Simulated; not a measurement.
Input:

Input:
```yaml
crystal:
  periodic: [false, false, false]
  atoms:
    - {symbol: Sn, position_ang: [-0.00000000, -0.00000000, -0.26145457]}
    - {symbol: O, position_ang: [0.00000000, 0.00000000, 1.63409107]}
basis:
  gaussian:
    orbitals: STO-3G
total_charge: -1
magnetization: {spin_polarized: true, initial_magnetization: 1}
correlation: {method: ccsd_t, electrons: outside_noble_gas}
```

### Question
What final total energy does it print?

### Answer
-6036.96876 Eh (CCSD(T)/STO-3G). The basis has 32 functions.

The determinant is spin-contaminated: <S^2> is 1.60 against 0.75 for a pure state.
